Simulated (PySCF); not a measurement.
PySCF was given this input:
```python
from pyscf import gto, scf, mp

mol = gto.Mole()
mol.atom = '''
    C    -1.082671   -0.021148   -0.031958
    Cl    0.640655    0.012514    0.018911
    H    -1.428599   -0.674423   -0.850335
    H    -1.486111   -0.405169    0.919851
    H    -1.480403    0.993740   -0.199249
'''
mol.basis = '6-311g**'
mol.charge = 1
mol.spin = 1
mol.verbose = 4
mol.build()

mf = scf.UHF(mol)
mf.kernel()

pt = mp.MP2(mf, frozen=6)
pt.kernel()
print('E(MP2) = %.10f' % pt.e_tot)
```

Task: What does this run give for the SCF-reference Mulliken (on the basis functions themselves) charges in atom order, number of basis functions, nuclear repulsion energy, SCF-reference <S^2>, total energy, MP2 correlation energy?

Result: 
```
Item                                                                                                                      Value
--------------------------------------------------------------------------------  ---------------------------------------------
SCF-reference Mulliken (on the basis functions themselves) charges in atom order  C1 -0.37, Cl2 0.63, H3 0.25, H4 0.26, H5 0.24
number of basis functions                                                                                                    62
nuclear repulsion energy                                                                                             52.3227 Eh
SCF-reference <S^2>                                                                                                       0.759
total energy                                                                                                       -499.0142 Eh
MP2 correlation energy                                                                                               -0.2694 Eh
```

These values belong to the state on which the SCF converged, which isn't shown to be the lowest.
